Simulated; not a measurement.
Task: The mean radii <r> (bohr) of the occupied orbitals of an atom or ion are listed with their occupations. Calculated with a radial shooting solver on a logarithmic mesh with Libxc functionals: Dirac Kohn-Sham, LDA (Slater exchange, Perdew-Wang correlation), spin-unpolarised, spherical densities, point nucleus.

orbital  occ.      <r>
1s1/2       2  0.01504
2s1/2       2  0.06252
2p1/2       2  0.05104
2p3/2       4  0.06047
3s1/2       2   0.1626
3p1/2       2   0.1533
3p3/2       4   0.1704
3d3/2       4   0.1475
3d5/2       6   0.1527
4s1/2       2   0.3566
4p1/2       2   0.3564
4p3/2       4   0.3918
4d3/2       4   0.3925
4d5/2       6   0.4035
4f5/2       6   0.4041
4f7/2       8   0.4099
5s1/2       2   0.7667
5p1/2       2   0.8073
5p3/2       4   0.8900
5d3/2       4    1.039
5d5/2       5    1.071
6s1/2       2    1.748
6p1/2       2    1.977
6p3/2       2    2.197
7p1/2       1    4.608

Name the element and its charge. Open shells, if any, fill j = l - 1/2 first.

Result: Z = 86, radon, charge +2: Rn2+ in [Xe] 4f14 5d9 6s2 6p4 7p1. The 1s radius gives Z: for a bare nucleus <r> = (2 gamma + 1)/(2Z) with gamma = sqrt(1 - (Z/c)^2), 0.01487 bohr for Z = 86, and screening makes it slightly larger (0.01504 here). The occupations add up to 84, and the charge is Z minus that.

The calculation behind this took 0.23 s on one thread (processor not recorded).
